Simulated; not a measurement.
Species: Hf+. Configuration: [Xe] 4f14 5d1 6s1.75 5f0.25 (fractional occupations, a model configuration). All-electron calculation, Dirac Kohn-Sham, PBE, spin-unpolarised, spherical densities, point nucleus; open shells fill j = l - 1/2 first. Program: a radial shooting solver on a logarithmic mesh with Libxc functionals.

Radial electron density D(r) = 4 pi r^2 rho(r):

r (bohr)  D(r) (e/bohr)
0.00276           30.41
0.003893          46.36
0.005491          66.14
0.007684          85.74
0.01084           99.31
0.01529           99.95
0.02157           91.48
0.03042           92.97
0.04291           115.9
0.06053           130.5
0.08539           109.7
0.1204            104.2
0.1699            118.5
0.2397            78.71
0.338             61.03
0.473             69.05
0.6673            39.27
0.9412            18.88
1.328             10.21
1.873             3.616
2.642             1.363
3.726            0.5579
5.256            0.1040
7.414           0.02428
10.46           0.02770
14.75           0.01264
20.81          0.001315

D(r) has 5 maxima, at r = 0.0130, 0.0586, 0.162, 0.437, 10.2 bohr, and minima at 0.0253, 0.106, 0.310, 7.66 bohr, inside which lie 2.02, 11.16, 29.88, 70.80 electrons.

Time and hardware: the calculation behind this took 0.26 s of wall time on one thread (processor not recorded).
